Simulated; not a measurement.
Geometry optimisation, RKS PBE-D4/def2-SVP.

input.yaml

```yaml
crystal:
  periodic: [false, false, false]
  atoms:
    - { symbol: Zr, position_ang: [0.478481, 0.170267, -0.285894] }
    - { symbol: F, position_ang: [-1.127726, 0.361533, 2.448059] }
    - { symbol: O, position_ang: [1.762348, -0.223452, -1.677376] }
    - { symbol: H, position_ang: [2.158611, -0.564693, -2.492197] }
    - { symbol: O, position_ang: [-0.98214, 1.24718, -0.953817] }
    - { symbol: H, position_ang: [-1.824144, 1.657574, -1.192743] }
    - { symbol: O, position_ang: [-0.179322, -1.54741, 0.383957] }
    - { symbol: H, position_ang: [-0.76028, -1.645039, 1.162852] }
    - { symbol: O, position_ang: [1.391161, 1.175044, 1.237491] }
    - { symbol: H, position_ang: [2.299754, 1.4536, 1.430365] }
    - { symbol: H, position_ang: [-0.313543, 0.806497, 2.573003] }
basis:
  gaussian: { orbitals: def2-SVP }
hamiltonian:
  xc: pbe
  dispersion: d4
relax:
  f_tol: 0.03
  max_steps: 50
output:
  orbitals: {}
```

Launched with:

```bash
$ dft run input.yaml --threads 4 --pin off --max-ram 5120MiB --backend cpu --events-out ev --progress --plain --runs-dir out
```

Where does it end, and by what steps?

It did not converge within its limit. After 49 steps the energy has fallen by 1.073 eV; H11 moved furthest, 2.05 Å. Parted: F2–H11 (0.94 → 2.40 Å). Joined: Zr1–F2 (3.18 → 1.96 Å), O9–H11 (2.20 → 0.98 Å).

| step | energy less start (eV) | largest force component (eV/Å) | accepted |
| --- | --- | --- | --- |
| 0 | 0.0000 | 0.739 | yes |
| 2 | -0.2594 | 0.367 | yes |
| 4 | -0.3495 | 1.084 | yes |
| 6 | -0.4036 | 0.107 | yes |
| 8 | -0.4140 | 0.202 | yes |
| 10 | -0.4467 | 0.784 | yes |
| 12 | -0.5924 | 0.625 | yes |
| 14 | -0.5527 | 2.457 | no |
| 16 | -0.7413 | 0.177 | yes |
| 18 | -0.7505 | 0.184 | yes |
| 20 | -0.7540 | 0.110 | yes |
| 22 | -0.7572 | 0.278 | yes |
| 24 | -0.7669 | 0.079 | yes |
| 26 | -0.7917 | 0.400 | yes |
| 28 | -0.8494 | 0.467 | yes |
| 30 | -0.8834 | 0.438 | yes |
| 32 | -0.9266 | 0.744 | yes |
| 34 | -0.9588 | 0.676 | yes |
| 36 | -1.0026 | 0.752 | yes |
| 38 | -1.0437 | 0.410 | yes |
| 40 | -1.0553 | 0.140 | yes |
| 42 | -1.0678 | 0.056 | yes |
| 44 | -1.0696 | 0.052 | yes |
| 46 | -1.0711 | 0.155 | yes |
| 48 | -1.0721 | 0.092 | no |
| 49 | -1.0727 | 0.042 | yes |

```xyz
11
Properties=species:S:1:pos:R:3
Zr -0.125 0.002 0.332
F -0.245 0.060 2.283
O 1.745 -0.121 -0.407
H 2.112 -0.819 -0.974
O -1.355 1.167 -0.601
H -1.848 1.753 -1.188
O -0.738 -1.793 -0.046
H -1.154 -2.657 -0.165
O 1.198 1.944 0.954
H 1.983 1.516 0.529
H 1.330 1.839 1.918
```

Time of the run: 79 s on 4 threads of Arm Neoverse V1, on a shared host, peak memory 0.18 GiB.
